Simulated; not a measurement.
The numbers below are computed, except where a source is named.
Numerical settings for neutral rutherfordium, [Rn] 5f14 6d2 7s2. Level of theory: scalar-relativistic Kohn-Sham, r2SCAN, spin-unpolarised, spherical densities, finite nucleus; meta-GGA in the generalised Kohn-Sham scheme; Fermi nuclear charge, rms radius 5.95 fm (estimated from 0.836 A^(1/3) + 0.57 fm) (a radial shooting solver on a logarithmic mesh with Libxc functionals). The defaults (mesh step 0.008 in ln r, mesh end at 40 bohr or more with all orbitals vanishing there, Anderson mixing 0.5 over 9 steps, residual threshold near 1e-9 with the energy settled to 1e-9 hartree or 1e-11 of itself, here a cap of 94 iterations) give E = -38465.618 hartree and 6d at -2.052 eV in 12 iterations. Run on one thread of a shared host, so times are rough (Arm Neoverse V2): 0.17 s of CPU time, 0.17 s wall, 12 iterations on 2440 mesh points. Changes against that run (0 stands for a change within the tolerance of the run):

setting                    iterations  converged  E (mhartree)  e(6d) (meV)  CPU (s)
mesh step in ln r 0.05             12        yes         +4.52      -0.0188     0.04
mesh step in ln r 0.02             12        yes      -0.00801            0     0.07
mesh step in ln r 0.012            12        yes       -0.0018            0     0.12
mesh end (bohr) 12                 12        yes        +0.159        +19.7     0.16
mesh end (bohr) 400                12        yes             0            0     0.17
residual threshold 1e-05           11        yes             0      -0.0301     0.16
residual threshold 1e-13           26        yes             0      +0.0287     0.25
mixing 1                           11        yes             0            0     0.16
linear mixing, mixing 0.2          62        yes      +0.00431      +0.0342     0.66
linear mixing, mixing 0.5          22        yes      +0.00306      +0.0393     0.27
mixing history 20                  12        yes             0     +0.00788     0.17
iteration cap 2                     2         no     +1.24e+03    -5.77e+03     0.04

Settings that end as converged yet miss the energy by more than 1 mhartree: mesh step in ln r 0.05 (+0.00452 hartree). A mesh that ends early acts as a hard wall.
